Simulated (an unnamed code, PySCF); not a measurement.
Ga(H)(OH)2(NH3) (GaH₆NO₂), SMILES N.[OH][GaH][OH] (of its parts, which are bonded in the computed structure), neutral, multiplicity 1. Atoms are numbered in the order given.

```xyz
10

Ga    -0.3858    -0.1187     0.2683
H     -1.5437    -1.1069     0.6432
O      1.3103    -0.2994     0.9366
H      1.3493    -0.5729     1.8634
O     -0.8130     1.6029    -0.1628
H     -0.1613     2.2230     0.1959
N      0.2977    -0.6232    -1.6660
H     -0.1213    -1.4165    -2.1552
H      1.2993    -0.8000    -1.5399
H      0.1804     0.2203    -2.2344
```

Coordinates come from a TPSSh-D3(BJ)/def2-SVP optimisation. The structure was generated by enumeration; whether it is a known compound was not checked. Other conformers were not sampled.

Two levels are set side by side: PBE-D3(BJ)/def2-SVP (unnamed code) and TPSSh-D3(BJ)/def2-SVP (PySCF). Each level has its own optimised geometry; the coordinates shown are those of the second. Frequencies come from the Hessian of PySCF at each geometry. Differences are taken from unrounded values.

```csv
quantity,TPSSh-D3(BJ)
mean bond length (Å),1.372
bond Ga1–O3 (Å),1.832
bond Ga1–O5 (Å),1.825
bond Ga1–N7 (Å),2.113
bond Ga1–H2 (Å),1.568
bond O3–H4 (Å),0.967
bond O5–H6 (Å),0.968
bond N7–H8 (Å),1.022
bond N7–H9 (Å),1.025
bond N7–H10 (Å),1.024
highest harmonic wavenumber (cm⁻¹),3830
mean harmonic wavenumber (cm⁻¹),1300
zero-point energy (kcal/mol),44.60
```

What does PBE-D3(BJ) give, and how far is it from TPSSh-D3(BJ)? (Estimate from the structure and the level; the computed values follow.)


```
quantity                            PBE-D3(BJ)  PBE-D3(BJ) minus TPSSh-D3(BJ)
----------------------------------  ----------  -----------------------------
mean bond length (Å)                     1.380                          0.008
bond Ga1–O3 (Å)                          1.844                          0.013
bond Ga1–O5 (Å)                          1.838                          0.013
bond Ga1–N7 (Å)                          2.125                          0.013
bond Ga1–H2 (Å)                          1.577                          0.009
bond O3–H4 (Å)                           0.973                          0.006
bond O5–H6 (Å)                           0.974                          0.006
bond N7–H8 (Å)                           1.027                          0.005
bond N7–H9 (Å)                           1.030                          0.006
bond N7–H10 (Å)                          1.030                          0.006
highest harmonic wavenumber (cm⁻¹)        3759                            -71
mean harmonic wavenumber (cm⁻¹)           1269                            -31
zero-point energy (kcal/mol)             43.54                          -1.06
```

GGA bonds tend to be longer and softer than those of functionals with exact exchange. Differences between two approximate levels are no errors against the true value.
